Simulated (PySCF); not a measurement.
**Substituent chemical shifts**

Parent skeleton `[SiH3:1][SH:2]`; one hydrogen on atom 1 is replaced by X. Hydrogens on one atom are averaged.

- coordinates at the GFN2-xTB level
- shielding tensors at PBE0/pcSseg-1 (GIAO)
- program: PySCF
- rapidly exchanging positions averaged, relativity neglected, single conformer, no solvent model

Chemical shifts δ = σref − σ; 29Si and 1H against TMS; 33S against CS2, all at this level.

Parent (X = H): Si1 -60.2, S2 -289.7, H(Si1) 4.65, H(S2) -0.30 ppm. Effects are Δδ = δ(X) − δ(H), positive for deshielding.

Question: Order these by the shift of H(Si1), most shielded first.
A. X = N-pyrrolidinyl
B. X = CF3
C. X = COCH3
D. X = Ph
E. X = CCl3

Answer: C (+0.07 ppm), B (+0.26 ppm), E (+0.41 ppm), A (+0.59 ppm), D (+0.75 ppm).

Question: Order these by the shift of H(S2), most shielded first.
A. X = allyl
B. X = CCl3
C. X = NH2
D. X = COCH3

Answer: D (+0.44 ppm), C (+0.70 ppm), A (+0.96 ppm), B (+1.16 ppm).

Question: Order these by the shift of S2, most shielded first.
A. X = Ph
B. X = COCH3
C. X = CF3
D. X = N-pyrrolidinyl
E. X = NH2
F. X = CCl3

Answer: C (-12.2 ppm), B (+4.8 ppm), F (+16.6 ppm), A (+26.9 ppm), E (+57.9 ppm), D (+61.8 ppm).

Cost: 8 timed runs behind this (PBE0/pcSseg-1 NMR shielding; inputs of 6 to 18 atoms) took 3 to 64 s of wall time each (median 25 s), on one thread of Arm Neoverse N1 or Intel Xeon Platinum 8488C (where recorded). Some hosts were shared, so the times are rough.
